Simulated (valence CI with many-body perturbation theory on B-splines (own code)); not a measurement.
# Which ion has this spectrum?

A relativistic CI+MBPT calculation for an atom or ion with 66 electrons gives these levels (eV):

```csv
J,Parity,E,g
2,even,0.00,1.33
0,even,8.54,
2,odd,188.59,1.05
0,odd,191.13,
1,odd,192.36,1.09
3,odd,192.59,1.08
4,odd,249.85,1.25
2,odd,254.68,1.22
3,odd,264.08,1.22
1,odd,267.60,1.07
2,even,380.24,0.78
1,even,382.47,1.50
2,even,385.98,1.16
0,even,388.79,
```

The energies are calculated, and their last digits are not significant.

Which is it?
A. Mc49+
B. Og52+
C. Lv50+
D. Ts51+

B. Og52+, ground level (5s^2 5p1/2^2 5p3/2^2) J=2.

Run time: the calculation behind this needed 8.7 min (wall time) on one thread of Intel Xeon at 2.3 GHz. The host was shared, so the time is rough.
